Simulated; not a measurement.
Exchange energies: the exact (Fock) value of the Kohn-Sham orbitals and density-functional approximations, as 100 (|E| - |E exact|)/|E exact|, negative where the magnitude is too small. Species: Hs2+ [Rn] 5f14 6d5 7s1; Se31+ [He] 2s1; Cd [Kr] 4d10 5s2; B3+ [He]; Am [Rn] 5f7 7s2. All-electron calculation, non-relativistic Kohn-Sham, LDA (Slater exchange, Perdew-Wang correlation), spin-polarised, spherical densities, point nucleus. Program: a radial shooting solver on a logarithmic mesh with Libxc functionals. Every spin shell is full or empty, so the densities are truly spherical. Functionals are evaluated on that one density, not self-consistently.

functional	Hs2+	Se31+	Cd	B3+	Am
exact (hartree)	-560.888	-24.1383	-148.688	-2.87054	-454.658
LDA	-3.32	-13.17	-4.88	-14.06	-3.50
revPBE	-0.27	-0.10	-0.23	-0.25	-0.25
PW86	-0.50	+0.30	-0.12	+0.09	-0.43
OPTX	+2.23	-0.25	+1.23	-0.35	+2.10
WC	-0.56	-3.36	-0.82	-3.72	-0.56
AM05	-3.17	-10.32	-4.54	-10.84	-3.34
SOGGA	-1.60	-5.79	-2.26	-6.27	-1.67
B86b	-0.04	-0.49	+0.05	-0.76	0.00
EV93	-0.59	+4.08	-0.23	+4.18	-0.54
revTPSS	-0.89	+0.20	-0.87	+0.15	-0.88
r2SCAN	-0.25	-0.31	-0.06	+0.19	-0.22
MS2	-0.69	+0.32	-0.53	+0.26	-0.66
MVS	+0.02	-0.44	+0.09	+0.21	+0.04

Timing: 5 timed runs behind this needed 0.1 to 0.49 s of wall time each (median 0.32 s), on one thread (processor not recorded).
